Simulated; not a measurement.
C2H4NSn, SMILES `[CH3][SnH][C]#N` radical, 8 atoms. The species carries charge 0 and has multiplicity 2. Correlated methods include outer-core shells of Sn, which these sets cover unevenly. Sn takes the def2 core potential. All runs use 4 threads of an Intel Xeon on a shared host. Correlated methods freeze the cores. Open-shell runs search over several starts.

(1) Give the basis size and wall time and peak host memory of each of these runs. UKS PBE0-D4/def2-TZVP frequencies; UHF-CCSD(T)/def2-SVP energy; UKS PBE0-D4/def2-QZVPP energy; UHF-MP2/def2-QZVPP energy; UKS ωB97M-V/def2-QZVPP energy; UKS PBE0-D4/def2-TZVP relaxation (6 steps); UHF-CCSD(T)/def2-TZVPP energy; UKS revPBE-D4/def2-TZVPP energy; UKS B3LYP-D4/def2-TZVPP energy and forces; UKS PBE0-D4/def2-SVP energy; UKS B2PLYP (frozen core)/def2-TZVPP energy; UKS ωB97M-V/def2-SVP energy. (An estimate is asked.)

Results:

(1) Computed: Other jobs shared the machine, so times are rough.

| level | job | functions | wall time | peak host memory (GiB) |
| --- | --- | --- | --- | --- |
| UKS PBE0-D4/def2-SVP | energy | 88 | 1.5 s | 0.25 |
| UKS revPBE-D4/def2-TZVPP | energy | 199 | 1.9 s | 0.28 |
| UKS B3LYP-D4/def2-TZVPP | energy and forces | 199 | 3.6 s | 0.55 |
| UKS ωB97M-V/def2-SVP | energy | 88 | 4.1 s | 0.43 |
| UKS B2PLYP (frozen core)/def2-TZVPP | energy | 199 | 4.6 s | 0.61 |
| UKS PBE0-D4/def2-QZVPP | energy | 373 | 7.5 s | 1.3 |
| UHF-CCSD(T)/def2-SVP | energy | 88 | 7.5 s | 0.73 |
| UKS ωB97M-V/def2-QZVPP | energy | 373 | 15 s | 1.7 |
| UKS PBE0-D4/def2-TZVP | relaxation (6 steps) | 167 | 18 s | 0.48 |
| UHF-MP2/def2-QZVPP | energy | 373 | 18 s | 1.7 |
| UKS PBE0-D4/def2-TZVP | frequencies | 167 | 76 s | 0.49 |
| UHF-CCSD(T)/def2-TZVPP | energy | 199 | 2.3 min | 7.4 |

B3LYP here is the variant with VWN-RPA as its local correlation; programs differ in this.
